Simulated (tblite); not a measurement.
Parent: `[OH:1][SiH:2]([OH:3])[S:4][SiH:5]1[CH2:6][CH2:7]1` with H–O1–Si2–O3 162°, O1–Si2–O3–H -28°, O1–Si2–S4–Si5 153°, Si2–S4–Si5–C6 -162°, C2H8O2SSi2.

The geometries are computed with GFN2-xTB (gas phase). One conformer each, not checked by frequencies here.

```csv
coordinate of the parent,value
O1–Si2,1.618 Å
Si2–O3,1.613 Å
Si2–S4,2.154 Å
S4–Si5,2.138 Å
Si5–C6,1.874 Å
C6–C7,1.543 Å
Si5–C7,1.880 Å
O1–Si2–O3,108.7°
O1–Si2–S4,108.0°
O3–Si2–S4,111.3°
Si2–S4–Si5,100.1°
S4–Si5–C6,115.9°
S4–Si5–C7,118.4°
C6–Si5–C7,48.5°
Si5–C6–C7,65.9°
Si5–C7–C6,65.6°
```

Task: In one relative the bonds that all share with the parent change as follows (parent's numbers): Si2–O3 -0.042, Si2–S4 +0.127, S4–Si5 -0.057, Si5–C6 +0.006, C6–C7 -0.028, Si5–C7 +0.100 Å. Which is it?
A. `[O:1]=[CH:2][C@@H:3]1[CH2:4][Si@H:5]1[S:6][SiH:7]([OH:8])[OH:9]` with O1–C2–C3–C4 172°, C4–Si5–S6–Si7 85°, Si5–S6–Si7–O8 -93°, S6–Si7–O8–H -52°, S6–Si7–O9–H -72°
B. `[OH:1][Si@@H:2]([SH:3])[S:4][SiH:5]1[CH2:6][CH2:7]1` with H–O1–Si2–S3 -170°, O1–Si2–S3–H -24°, O1–Si2–S4–Si5 -62°, Si2–S4–Si5–C6 10°

Result: A. The changes in all of them (Å):

```json
{"SMILES": "O=C[C@@H]1C[Si@H]1S[SiH](O)O", "Si2–O3": "-0.042", "Si2–S4": "+0.127", "S4–Si5": "-0.057", "Si5–C6": "+0.006", "C6–C7": "-0.028", "Si5–C7": "+0.100"}
{"SMILES": "O[Si@@H](S)S[SiH]1CC1", "Si2–O3": "+0.009", "Si2–S4": "-0.011", "S4–Si5": "+0.020", "Si5–C6": "+0.003", "C6–C7": "+0.004", "Si5–C7": "-0.001"}
```

Atoms are paired thus: O=C[C@@H]1C[Si@H]1S[SiH](O)O: O1 = O8, Si2 = Si7, O3 = O9, S4 = S6, Si5 = Si5, C6 = C4, C7 = C3; O[Si@@H](S)S[SiH]1CC1: Si2 = Si2, O3 = O1, S4 = S4, Si5 = Si5, C6 = C7, C7 = C6.

Cost: 3 timed runs behind this (GFN2-xTB geometry optimisation; inputs of 15 to 17 atoms) needed 1 to 4.1 s of wall time each, on one thread of Arm Neoverse N1 or Arm Neoverse V1. The hosts were shared with other jobs.
